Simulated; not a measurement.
All-electron atom: Hs3+ in [Rn] 5f14 6d4 7s1 (the NIST ground configuration). Calculated with a radial shooting solver on a logarithmic mesh with Libxc functionals: scalar-relativistic Kohn-Sham, r2SCAN, spin-polarised, spherical densities, finite nucleus; open shells are filled with parallel spins first (spin-orbit coupling, left out, can overturn this in heavy ions); meta-GGA in the generalised Kohn-Sham scheme; Fermi nuclear charge, rms radius 5.97 fm (estimated from 0.836 A^(1/3) + 0.57 fm).

Normalised radial functions P(r) = r R(r), r in bohr:

r,7s up,6d down
0.0006342,0.0429,0.0000
0.0007383,0.0465,0.0000
0.0008595,0.0503,0.0000
0.001001,0.0541,0.0000
0.001174,0.0582,0.0000
0.001367,0.0621,0.0001
0.001591,0.0658,0.0001
0.001853,0.0693,0.0001
0.002174,0.0725,0.0002
0.002531,0.0749,0.0003
0.002946,0.0764,0.0004
0.003458,0.0766,0.0006
0.004025,0.0753,0.0008
0.004686,0.0720,0.0012
0.005455,0.0664,0.0018
0.006402,0.0575,0.0027
0.007453,0.0458,0.0040
0.008676,0.0308,0.0058
0.0101,0.0125,0.0084
0.01185,-0.0100,0.0124
0.0138,-0.0335,0.0176
0.01606,-0.0577,0.0249
0.0187,-0.0803,0.0347
0.02195,-0.0992,0.0485
0.02555,-0.1087,0.0655
0.02974,-0.1064,0.0865
0.0349,-0.0877,0.1129
0.04063,-0.0533,0.1409
0.0473,-0.0044,0.1692
0.05507,0.0526,0.1938
0.06462,0.1096,0.2090
0.07523,0.1455,0.2059
0.08758,0.1487,0.1778
0.102,0.1095,0.1197
0.1196,0.0248,0.0270
0.1393,-0.0778,-0.0810
0.1622,-0.1681,-0.1880
0.1903,-0.2074,-0.2681
0.2215,-0.1633,-0.2823
0.2579,-0.0417,-0.2166
0.3002,0.1179,-0.0739
0.3523,0.2540,0.1259
0.4102,0.2841,0.3065
0.4775,0.1865,0.4155
0.5559,-0.0135,0.4062
0.6523,-0.2511,0.2563
0.7594,-0.4054,0.0105
0.8841,-0.4208,-0.2794
1.029,-0.2800,-0.5504
1.208,-0.0033,-0.7583
1.406,0.3062,-0.8525
1.637,0.5792,-0.8439
1.921,0.7570,-0.7479
2.236,0.7911,-0.6077
2.603,0.7046,-0.4528
3.031,0.5408,-0.3067
3.557,0.3474,-0.1811
4.14,0.1935,-0.0968
4.82,0.0904,-0.0449
5.611,0.0347,-0.0176
6.585,0.0100,-0.0054
7.666,0.0024,-0.0014

7s up: eigenvalue -35.072 eV, 6 radial nodes at r = 0.0111, 0.0479, 0.124, 0.269, 0.551, 1.21 bohr, <r> = 2.33 bohr, 90 % of the charge inside 3.29 bohr. 6d down (empty): eigenvalue -30.959 eV, 3 radial nodes at r = 0.124, 0.319, 0.764 bohr, <r> = 1.78 bohr, 90 % of the charge inside 2.64 bohr.

The calculation behind this needed 0.3 s of wall time on one thread (processor not recorded).
